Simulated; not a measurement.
The thorium ion Th2+ inside a hard spherical wall (all orbitals vanish at R), configuration held at [Rn] 5f1 6d1 and not refilled when levels cross. All-electron calculation, scalar-relativistic Kohn-Sham, PBE, spin-polarised, spherical densities, finite nucleus; open shells are filled with parallel spins first (spin-orbit coupling, left out, can overturn this in heavy ions); Fermi nuclear charge, rms radius 5.7848 fm. Program: a radial shooting solver on a logarithmic mesh with Libxc functionals. Eigenvalues in eV for spin up, with the zero of energy where the potential of the charges vanishes at infinity; a dash marks a level that is unbound or too diffuse for the functional's potential to be trusted. A positive occupied level is held by the wall or, in an anion where self-interaction has pushed it up, behind a barrier. The pressure on the wall is -dE/dV.

| R (bohr) | E (hartree) | kinetic (hartree) | e(6s) | e(6p) | e(7s, empty) | e(6d) | e(5f) | e(7p, empty) | pressure (GPa) |
|---|---|---|---|---|---|---|---|---|---|
| free | -26432.8120 | 30776.003 | -56.220 | -34.373 | -14.608 | -14.151 | -14.047 | -10.069 | 0 |
| 20 | -26432.8120 | 30776.003 | -56.220 | -34.373 | -14.608 | -14.151 | -14.047 | -10.069 | < 0.0001 |
| 15 | -26432.8120 | 30776.003 | -56.220 | -34.373 | -14.608 | -14.151 | -14.047 | -10.069 | < 0.0001 |
| 12 | -26432.8120 | 30776.003 | -56.220 | -34.373 | -14.608 | -14.151 | -14.047 | -10.066 | < 0.0001 |
| 10 | -26432.8120 | 30776.003 | -56.218 | -34.372 | -14.604 | -14.149 | -14.045 | -10.029 | 0.000880 |
| 8 | -26432.8115 | 30776.009 | -56.188 | -34.345 | -14.533 | -14.115 | -14.016 | -9.694 | 0.0315 |
| 6 | -26432.8011 | 30776.082 | -55.900 | -34.089 | -13.568 | -13.689 | -13.717 | -7.259 | 1.04 |
| 5 | -26432.7631 | 30776.321 | -55.289 | -33.536 | -11.065 | -12.583 | -13.035 | -2.533 | 7.18 |
| 4 | -26432.5469 | 30777.645 | -53.252 | -31.473 | -2.185 | -8.534 | -10.599 | 11.308 | 70.8 |
| 3.5 | -26432.1260 | 30780.043 | -50.587 | -28.419 | 9.526 | -3.034 | -7.332 | 27.512 | 258 |
| 2 | -26413.6159 | 30858.072 | 8.202 | 48.810 | 221.69 | 108.20 | 47.419 | 276.47 | 29000 |

Run times: 11 timed runs behind this needed 0.21 to 0.24 s of wall time each (median 0.23 s), on one thread (processor not recorded).
